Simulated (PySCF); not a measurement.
From a computed spectrum to the compound

A species of 13 atoms with charge 0 has these harmonic modes (BP86, small Gaussian bases with core potentials, PySCF 2.14.0):

| cm⁻¹ | km/mol | symmetry |
| --- | --- | --- |
| 19 | 0.1 | a2 |
| 32 | 0.0 | e |
| 32 | 0.0 | e |
| 36 | 0.0 | e |
| 36 | 0.0 | e |
| 45 | 0.0 | a1 |
| 76 | 1.8 | a2 |
| 118 | 3.2 | e |
| 118 | 3.2 | e |
| 152 | 0.0 | a1 |
| 176 | 40.2 | e |
| 176 | 40.2 | e |
| 187 | 0.2 | a2 |
| 190 | 2.1 | e |
| 190 | 2.1 | e |
| 380 | 13.6 | e |
| 380 | 13.6 | e |
| 388 | 0.0 | a1 |
| 765 | 7.5 | e |
| 765 | 7.5 | e |
| 765 | 0.0 | a1 |
| 805 | 7.2 | a2 |
| 814 | 38.0 | e |
| 814 | 38.0 | e |
| 964 | 37.3 | e |
| 964 | 37.3 | e |
| 971 | 310.0 | a2 |
| 1232 | 3.9 | e |
| 1232 | 3.9 | e |
| 1237 | 27.4 | a2 |
| 3019 | 0.0 | a1 |
| 3020 | 6.8 | e |
| 3020 | 6.8 | e |

(1) Which species is it, and in which structure?

## Answers

(1) Dy(HCS2)3 (singlet in the valence; each metal's 4f electrons, 9 of them, lie in its core potential, out of spins and levels):
```xyz
13

Dy    0.0000    0.0000    0.0000
S     2.3489   -0.6093    1.4068
S     2.3489    0.6093   -1.4068
C     3.0918    0.0000    0.0000
H     4.2031    0.0000    0.0000
S    -0.6468    2.3388    1.4068
S    -1.7021    1.7296   -1.4068
C    -1.5459    2.6776    0.0000
H    -2.1015    3.6400    0.0000
S    -1.7021   -1.7296    1.4068
S    -0.6468   -2.3388   -1.4068
C    -1.5459   -2.6776    0.0000
H    -2.1015   -3.6399    0.0000
```
Ideal gas at 298.15 K and 1 bar: S = 586.0 J/(mol K), Cp = 197.6 J/(mol K), H − H(0 K) = 43.1 kJ/mol (rigid rotor, harmonic modes, spin degeneracy alone, that of the 4f electrons in the core included; the modes under 60 cm⁻¹ make these uncertain). An lcecp potential fixes the number of 4f electrons, so in runs with it no electron can move into or out of that shell.
 Other answers can fit too; this one was computed.

Run time: a run of the PySCF calculation behind this (13 atoms in its input) took 3.5 min of wall time on 4 threads of Intel Xeon Platinum 8488C (Sapphire Rapids). The host was shared, so the time is rough.
